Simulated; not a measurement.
`C[SiH2][BH][ZnH]` + H₂O → `C[SiH2]BO` + `[ZnH2]`  (formal hydrolysis of a B–Zn bond)

Gas-phase electronic energies from the program, PBE0-D4/def2-TZVP geometries. CCSD(T)/CBS adds triple-zeta CCSD(T) − MP2 to the extrapolated MP2 energy (def2 sets, frozen cores). This one scheme is used for every species. Functionals use def2-TZVPP. B3LYP here is the variant with VWN-RPA as its local correlation; programs differ in this. Scalar relativity is left out up to krypton. One conformer a species, not always the lowest.

```json
{"level": "PBE-D4", "ΔE (kJ/mol)": "-151.1", "difference from CCSD(T)/CBS": "-4.2"}
{"level": "B3LYP-D4", "ΔE (kJ/mol)": "-159.4", "difference from CCSD(T)/CBS": "-12.5"}
{"level": "PBE0", "ΔE (kJ/mol)": "-152.9", "difference from CCSD(T)/CBS": "-6.0"}
{"level": "B3LYP", "ΔE (kJ/mol)": "-162.1", "difference from CCSD(T)/CBS": "-15.2"}
{"level": "HF/def2-TZVPP", "ΔE (kJ/mol)": "-167.8", "difference from CCSD(T)/CBS": "-20.9"}
{"level": "MP2/def2-TZVPP", "ΔE (kJ/mol)": "-155.6", "difference from CCSD(T)/CBS": "-8.7"}
{"level": "CCSD/def2-TZVPP", "ΔE (kJ/mol)": "-154.5", "difference from CCSD(T)/CBS": "-7.6"}
{"level": "CCSD(T)/def2-TZVPP", "ΔE (kJ/mol)": "-154.1", "difference from CCSD(T)/CBS": "-7.2"}
{"level": "HF/def2-QZVPP", "ΔE (kJ/mol)": "-167.5", "difference from CCSD(T)/CBS": "-20.6"}
{"level": "CCSD/CBS(def2)", "ΔE (kJ/mol)": "-147.3", "difference from CCSD(T)/CBS": "-0.4"}
{"level": "CCSD(T)/CBS", "ΔE (kJ/mol)": "-146.9", "difference from CCSD(T)/CBS": "0"}
```

Largest T1 diagnostic among the species: 0.016.

In def2-TZVPP, CCSD(T) changes the Hartree–Fock value by +13.7 kJ/mol (the triples alone add +0.4 kJ/mol) and MP2 by +12.2 kJ/mol.

Wall times of runs on species here (3 to 11 atoms): CCSD(T)/def2-QZVPP single point, 1.4 s on 2 threads; PBE0-D4/def2-TZVPP single point (4 runs), 0.2 to 4 s each on 2 to 4 threads; PBE0-D4/def2-TZVP relaxation (4 runs), 0.8 to 51 s each on 2 to 4 threads; CCSD(T)/def2-TZVPP single point (2 runs), 0.3 s to 7.1 min each on 2 threads. The processor was Arm Neoverse V1 (where recorded). Some hosts were shared, and the program was a development build.
